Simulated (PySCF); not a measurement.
Isomers of C6H9FSSi, mass 160.018 u with the commonest isotopes. Computed with PBE0/pcSseg-1 in PySCF (dipole) on a GFN2-xTB geometry, gas phase. One conformer each, none proved a minimum here; rigid rotors.

Question: Order these by rotational constant B, largest first.
A. `[CH:1]#[C:2][C@:3]([CH3:4])([SiH3:5])[C:6](=[S:7])[CH2:8][F:9]` with C2–C3–C6–S7 -151°, C3–C6–C8–F9 36°
B. `[CH:1]#[C:2][C@@H:3]([CH3:4])[C@@H:5]1[S:6][CH2:7][Si@H:8]1[F:9]` with C2–C3–C5–S6 169°
C. `[F:1][c:2]1[cH:3][s:4][c:5]([CH2:6][CH2:7][SiH3:8])[cH:9]1` with S4–C5–C6–C7 105°, C5–C6–C7–Si8 -59°

Answer: A (1044 MHz), B (997.8 MHz), C (692.1 MHz).

Question: Order these by out-of-plane moment Σ m c² = (Ia + Ib − Ic)/2, smallest first.
A. `[CH:1]#[C:2][C@@H:3]([CH3:4])[C@@H:5]1[S:6][CH2:7][Si@H:8]1[F:9]` with C2–C3–C5–S6 169°
B. `[CH:1]#[C:2][C@:3]([CH3:4])([SiH3:5])[C:6](=[S:7])[CH2:8][F:9]` with C2–C3–C6–S7 -151°, C3–C6–C8–F9 36°
C. `[F:1][c:2]1[cH:3][s:4][c:5]([CH2:6][CH2:7][SiH3:8])[cH:9]1` with S4–C5–C6–C7 105°, C5–C6–C7–Si8 -59°

Answer: A (34.72 u·Å²), C (102.78 u·Å²), B (148.40 u·Å²).

Question: Order these by rotational constant A, largest first.
A. `[CH:1]#[C:2][C@:3]([CH3:4])([SiH3:5])[C:6](=[S:7])[CH2:8][F:9]` with C2–C3–C6–S7 -151°, C3–C6–C8–F9 36°
B. `[F:1][c:2]1[cH:3][s:4][c:5]([CH2:6][CH2:7][SiH3:8])[cH:9]1` with S4–C5–C6–C7 105°, C5–C6–C7–Si8 -59°
C. `[CH:1]#[C:2][C@@H:3]([CH3:4])[C@@H:5]1[S:6][CH2:7][Si@H:8]1[F:9]` with C2–C3–C5–S6 169°

Answer: B (2001 MHz), C (1489 MHz), A (1307 MHz).

```csv
SMILES,point group,Ia (u·Å²),Ib (u·Å²),Ic (u·Å²),κ,μa (D),μb (D),μc (D)
C#C[C@@H](C)[C@@H]1SC[Si@H]1F,C1,339.46,506.50,776.52,-0.17,0.41,0.29,1.27
C#C[C@](C)([SiH3])C(=S)CF,C1,386.70,483.91,573.82,-0.23,1.18,0.33,0.30
Fc1csc(CC[SiH3])c1,C1,252.52,730.18,777.14,-0.94,1.35,0.12,1.00
```

Run times: 3 timed runs behind this (PBE0/pcSseg-1 NMR shielding; inputs of 18 atoms) needed 47 to 83 s of wall time each, on one thread of Arm Neoverse N1 or Arm Neoverse V1. The hosts were shared, so the times are rough.
